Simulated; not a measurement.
`C[CH](N)[GaH2]` + `PS` → `S[PH][GaH2]` + `CCN` at 400 K and 1 bar (ligand exchange at a Ga–C bond).

Isolated molecules relaxed with PBE0-D4/def2-TZVP; ΔE leaves out vibrations. CCSD(T)/CBS is the MP2 limit (def2-TZVPP, def2-QZVPP) plus CCSD(T) − MP2 in def2-TZVPP, frozen cores. This one scheme is used for every species. For Ga outer-core shells are correlated without core-valence functions, which leaves a few kJ/mol of doubt a bond. Scalar relativity is left out up to krypton. One conformer a species, not always the lowest. Close contacts that the SMILES don't draw, and that count in the energies: Ga···N 2.54 Å in `C[CH](N)[GaH2]`; Ga···S 2.53 Å in `S[PH][GaH2]`.

```json
{"species": "`C[CH](N)[GaH2]`", "CCSD(T)/CBS energy (Eh)": "-2059.53073", "H − E (kJ/mol)": "282.0", "S (J/(mol·K))": "371.3"}
{"species": "`PS`", "CCSD(T)/CBS energy (Eh)": "-740.51379", "H − E (kJ/mol)": "89.7", "S (J/(mol·K))": "283.7"}
{"species": "`S[PH][GaH2]`", "CCSD(T)/CBS energy (Eh)": "-2665.06354", "H − E (kJ/mol)": "115.4", "S (J/(mol·K))": "348.5"}
{"species": "`CCN`", "CCSD(T)/CBS energy (Eh)": "-135.01652", "H − E (kJ/mol)": "265.7", "S (J/(mol·K))": "294.1"}
```

H − E and S are ideal-gas, rigid-rotor, harmonic terms from PBE0-D4/def2-TZVP, for one conformer and one mirror image of each species. 1 Eh = 2625.50 kJ/mol, R = 8.31446 J/(mol·K).

Task: By hand: ΔE, ΔH, ΔS and ΔG.

Result: ΔE = (-2665.06354) + (-135.01652) − (-2059.53073) − (-740.51379) = -0.03554 Eh = -93.3 kJ/mol. Δ(H − E) = 115.4 + 265.7 − 282.0 − 89.7 = 9.4, so ΔH = -83.9 kJ/mol. ΔS = 348.5 + 294.1 − 371.3 − 283.7 = -12.4 J/(mol·K). ΔG = -83.9 − 400 × (-12.4)/1000 = -78.9 kJ/mol.

Task: By hand: the equilibrium constant, and the temperature at which ΔG would vanish if ΔH and ΔS stayed fixed.

Result: log₁₀ K = −ΔG/(RT ln 10) = 10.3. ΔG = 0 at ΔH/ΔS = 6766 K, far beyond where these terms or the molecules hold.

The number of gas molecules stays the same, so ΔS is small and ΔH decides. A doubt of 5 kJ/mol in ΔE shifts log₁₀ K by 0.7 here. Other conformers and mirror images would add mixing entropy, several J/(mol·K) or more a flexible species. These are equilibria of isolated gas molecules and say nothing of rates. Largest T1 diagnostic: 0.014 (customary marks: 0.02 for closed shells, 0.045 for open ones).

Wall-clock times of runs on species here (5 to 12 atoms): PBE0-D4/def2-TZVPP single point (4 runs), 1.1 to 7 s each on 2 threads; PBE0-D4/def2-TZVP relaxation (4 runs), 6 to 58 s each on 2 threads, plus one NVIDIA H100 GPU for one of the runs; CCSD(T)/def2-TZVPP single point (4 runs), 4.2 to 19 s each on 2 threads, plus one NVIDIA H100 GPU for one of the runs; CCSD(T)/def2-QZVPP single point, 47 s on 2 threads. They ran on various AMD EPYC and Arm Neoverse processors (where recorded). Some hosts and some GPUs were shared, so the times are rough. The program was a development build.
